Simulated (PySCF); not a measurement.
# Radial density of Po⁻ (polonium, charge -1)

M06-L, [Xe] 4f14 5d10 6s2 6p5, 2P determinant. All numbers are calculated (PySCF 2.14, a scalar-relativistic core potential, in aug-cc-pwCVTZ-PP with ECP60MDF (8s7p6d4f1g, 96 functions)). This is the valence pseudo-density: the core potential removes the inner electrons and smooths the orbitals near the nucleus.

```json
{"r (bohr)": "0.00563", "4πr²ρ (e/bohr)": "2.600e-05", "4πr²(ρα − ρβ)": "0.0000"}
{"r (bohr)": "0.00948", "4πr²ρ (e/bohr)": "6.644e-05", "4πr²(ρα − ρβ)": "0.0000"}
{"r (bohr)": "0.0159", "4πr²ρ (e/bohr)": "0.0001455", "4πr²(ρα − ρβ)": "0.0000"}
{"r (bohr)": "0.0268", "4πr²ρ (e/bohr)": "0.0002447", "4πr²(ρα − ρβ)": "0.0000"}
{"r (bohr)": "0.0451", "4πr²ρ (e/bohr)": "0.0003355", "4πr²(ρα − ρβ)": "0.0000"}
{"r (bohr)": "0.0758", "4πr²ρ (e/bohr)": "0.0004223", "4πr²(ρα − ρβ)": "0.0000"}
{"r (bohr)": "0.128", "4πr²ρ (e/bohr)": "0.001726", "4πr²(ρα − ρβ)": "0.0000"}
{"r (bohr)": "0.215", "4πr²ρ (e/bohr)": "0.02227", "4πr²(ρα − ρβ)": "0.0001"}
{"r (bohr)": "0.361", "4πr²ρ (e/bohr)": "0.6642", "4πr²(ρα − ρβ)": "0.0039"}
{"r (bohr)": "0.607", "4πr²ρ (e/bohr)": "12.52", "4πr²(ρα − ρβ)": "0.0643"}
{"r (bohr)": "1.02", "4πr²ρ (e/bohr)": "20.40", "4πr²(ρα − ρβ)": "-0.0140"}
{"r (bohr)": "1.72", "4πr²ρ (e/bohr)": "6.031", "4πr²(ρα − ρβ)": "0.2830"}
{"r (bohr)": "2.89", "4πr²ρ (e/bohr)": "2.212", "4πr²(ρα − ρβ)": "0.3679"}
{"r (bohr)": "4.86", "4πr²ρ (e/bohr)": "0.4860", "4πr²(ρα − ρβ)": "0.0723"}
{"r (bohr)": "8.17", "4πr²ρ (e/bohr)": "0.02592", "4πr²(ρα − ρβ)": "-0.0004"}
{"r (bohr)": "13.7", "4πr²ρ (e/bohr)": "4.417e-05", "4πr²(ρα − ρβ)": "0.0000"}
```

Energies and moments cover only the electrons outside the core potential. Spin-orbit coupling, absent here, splits the open shell strongly. At M06-L the highest occupied level has a positive energy, so only the finite basis holds that electron; in a semilocal or global hybrid functional this comes from self-interaction and does not mean that the real anion is unbound.

Q: Where is the radial spin density 4πr²(ρα − ρβ) most negative, and why is it negative at all?

A: Around r = 1.02 bohr, down to -0.0140 e/bohr: exchange with the open shell polarises the paired shells in an unrestricted calculation.
